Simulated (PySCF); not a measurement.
# How methods differ on the ionisation energy of Lr⁹⁸⁺

Lr⁹⁸⁺ [He] 2s2 2p1 [2p1/2^1, M_J = 1/2] → Lr⁹⁹⁺ [He] 2s2, as a difference of total energies. All numbers are calculated (PySCF 2.14, the two-component X2C-1e Hamiltonian, in an even-tempered Gaussian basis (16 s from 110 bohr⁻², ratio 2.4; 14 p from 140 bohr⁻², ratio 2.4; 5 d from 460 bohr⁻², ratio 2.6; 4 f from 680 bohr⁻², ratio 2.6)). Correlated levels: nothing frozen; the 26 highest virtual spinors dropped. "Screened" scales the spin-orbit matrix elements by Boettger's factors to mimic the two-electron term; Breit and QED terms are absent.

```tsv
method	ionisation energy (eV)
GHF (spin-free)	36794.1
GMP2 (spin-free)	36794.7
GHF (screened spin-orbit)	42335.8
GMP2 (screened spin-orbit)	42332.4
```

Problem. How much does correlation contribute at GMP2 (screened spin-orbit)?

Solution. 42332.4 − (42335.8) = -3.4 eV, measured against GHF (screened spin-orbit).

For this ion Breit and QED terms and the two-electron picture change, all absent here, outweigh the correlation shift from GHF to GMP2.

The spin-free rows lack the spin-orbit shift.

For comparison: 42300 ± 500 eV (theoretical estimate listed by NIST; NIST Atomic Spectra Database, ionization energies).
